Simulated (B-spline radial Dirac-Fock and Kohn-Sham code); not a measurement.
## Scattering functions of Pa⁵⁹⁺

System: the Pa⁵⁹⁺ ion, [Ar] 3d10 4s2 4p2.

The computed values come from a radial B-spline solver: relativistic Hartree-Fock (Dirac-Fock) wave functions, averaged over the configuration. f₀ is the Fourier transform of the spherical electron density, S the Waller-Hartree incoherent function, and s = sin θ/λ. The electron scattering factor follows from the Mott-Bethe formula f_e = 0.023934 Å⁻¹·(Z − f₀)/s².

| s (Å⁻¹) | f₀ | S | f_e (Å) |
| --- | --- | --- | --- |
| 0 | 32.000 | 0.000 | – |
| 0.09 | 31.949 | 0.054 | 174.484 |
| 0.11 | 31.924 | 0.081 | 116.853 |
| 0.14 | 31.878 | 0.131 | 72.196 |
| 0.17 | 31.820 | 0.193 | 49.011 |
| 0.2 | 31.751 | 0.265 | 35.452 |
| 0.24 | 31.643 | 0.380 | 24.664 |
| 0.29 | 31.481 | 0.549 | 16.939 |
| 0.35 | 31.249 | 0.789 | 11.674 |
| 0.42 | 30.929 | 1.115 | 8.150 |
| 0.51 | 30.446 | 1.598 | 5.572 |
| 0.61 | 29.821 | 2.203 | 3.935 |
| 0.74 | 28.891 | 3.066 | 2.715 |
| 0.89 | 27.689 | 4.123 | 1.913 |
| 1.08 | 26.034 | 5.484 | 1.333 |
| 1.3 | 24.038 | 7.014 | 0.948 |
| 1.57 | 21.617 | 8.766 | 0.674 |
| 1.89 | 18.950 | 10.660 | 0.483 |
| 2.28 | 16.111 | 12.738 | 0.345 |
| 2.75 | 13.276 | 14.948 | 0.246 |
| 3.32 | 10.556 | 17.254 | 0.175 |
| 4.01 | 8.154 | 19.621 | 0.123 |
| 4.83 | 6.365 | 21.941 | 0.087 |

f₀ starts at the number of electrons, 32, and has fallen to half at s ≈ 2.30 Å⁻¹. The sum of ⟨r²⟩ over the electrons is 0.8509 bohr². For an ion f_e diverges as s goes to zero, because of the net charge.
